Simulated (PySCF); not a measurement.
**Frontier orbitals and the lowest excitations**

Compound: W(CS)(CO)5, C₆O₅SW (singlet state).
Structure used (PBE0-D3(BJ)/def2-SVP), in Å, numbered top down from 1:
```xyz
13
C6O5SW angstrom
W      0.0045   -0.0039   -0.0443
C     -0.0212   -0.0160    1.9781
S     -0.0471   -0.0250    3.5265
C      0.0234    0.0110   -2.1491
O      0.0321    0.0207   -3.2899
C      2.0794   -0.0009    0.0045
O      3.2197    0.0002    0.0526
C     -2.0708   -0.0087   -0.0420
O     -3.2120   -0.0127   -0.0216
C      0.0012    2.0711   -0.0045
O     -0.0017    3.2117    0.0385
C      0.0095   -2.0793   -0.0287
O      0.0137   -3.2203    0.0021
```

The calculation used TDDFT CAM-B3LYP/def2-SVPD, vertical, gas phase, core orbitals frozen in the response, def2 core potentials past Kr in PySCF. Spin–orbit coupling is left out.

Kohn–Sham orbitals with the atoms that hold most of them (Löwdin shares over 4%, at most four atoms):

| orbital | ε (eV) | atoms |
| --- | --- | --- |
| HOMO-3 | -11.48 | S3 49%, C2 36%, W1 6% |
| HOMO-2 | -8.16 | W1 49%, C8 7%, C10 7%, C12 7% |
| HOMO-1 | -7.91 | W1 43%, S3 15%, C2 9%, C4 6% |
| HOMO | -7.91 | W1 43%, S3 15%, C2 9%, C4 6% |
| LUMO | -1.55 | C2 30%, S3 26%, C4 14%, O5 10% |
| LUMO+1 | -1.55 | C2 30%, S3 26%, C4 14%, O5 10% |
| LUMO+2 | -0.93 | C6 12%, C12 12%, C8 12%, C10 12% |

Within 0.005 eV of a neighbour in this list lie HOMO-1/HOMO and LUMO/LUMO+1 (point group found: C4v); within a degenerate set the shares of single atoms can hang on how the components are chosen.

**Question.** How does S1 compare with the orbital gap of 6.36 eV?

**Answer.** S1 is at 2.91 eV (f = 0.0000), 3.45 eV below the gap, made of HOMO-1/HOMO→LUMO/LUMO+1 (≥87%). 

For S1 the Löwdin share of tungsten is 43% in HOMO and at most 10% in LUMO.

Next come S2 at 3.02 eV (f 0.0000), HOMO-1/HOMO→LUMO/LUMO+1 (≥82%); S3 at 3.05 eV (f 0.0000), HOMO-1/HOMO→LUMO/LUMO+1 (≥81%); S4 at 3.46 eV (f 0.0022), HOMO-2→LUMO/LUMO+1 (≥84%); S5 at 3.46 eV (f 0.0022), HOMO-2→LUMO/LUMO+1 (≥84%).

Orbitals of the list HOMO-3 to LUMO+2 that lie within 0.01 eV of each other are written together with a slash and their weights summed (≥ marks a lower bound); for degenerate orbitals outside that list single weights are arbitrary.

Löwdin shares depend on the basis, the more so with diffuse functions.

The TDDFT CAM-B3LYP/def2-SVPD run behind this (13 atoms in its input) took 19 min of wall time on one thread of AMD EPYC, with a peak memory of 1.9 GiB. The host was shared with other jobs.
